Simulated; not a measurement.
Reactions of ClGe₂H₅, SMILES `[Cl][GeH2][GeH3]`.

Gas-phase electronic energies from the program, PBE0-D4/def2-TZVP geometries. CCSD(T)/CBS is the MP2 limit (def2-TZVPP, def2-QZVPP) plus CCSD(T) − MP2 in def2-TZVPP, frozen cores. This one scheme is used for every species. For Ge outer-core shells are correlated without core-valence functions, which leaves a few kJ/mol of doubt a bond. Scalar relativity is left out up to krypton. One conformer a species, not always the lowest.

| reaction | CCSD(T)/CBS(def2) (kJ/mol) |
| --- | --- |
| `[Cl][GeH2][GeH3]` + `[CH3][Ge]([OH])([OH])[SiH3]` → `[OH][Ge]([OH])([SiH3])[GeH3]` + `[CH3][GeH2][Cl]` | 10 |
| `[Cl][GeH2][GeH3]` + `[SiH3][SiH2][SiH2][GeH3]` → `[GeH3][SiH2][SiH2][SiH2][GeH2][GeH3]` + HCl | 32 |
| `[Cl][GeH2][GeH3]` + `C[O][GeH3]` → `[GeH3][GeH3]` + `C[O][GeH2][Cl]` | -7 |
| `[Cl][GeH2][GeH3]` + `CBS` → `CB[S][GeH3]` + `[Cl][GeH3]` | ? |

Q: Fill in the missing values. (An estimate is asked.)

A: the program gave: `[Cl][GeH2][GeH3]` + `CBS` → `CB[S][GeH3]` + `[Cl][GeH3]`: -8.4 kJ/mol.

Largest T1 diagnostic: 0.013, for `[SiH3][SiH2][SiH2][GeH3]`.

Wall-clock times of runs on species here: PBE0-D4/def2-TZVP vibrational analysis (9 runs), 1.5 s to 2.9 min each. They ran on 2 to 8 threads of AMD EPYC 7B13 or Arm Neoverse V1 (where recorded). Some shared hosts; development build.
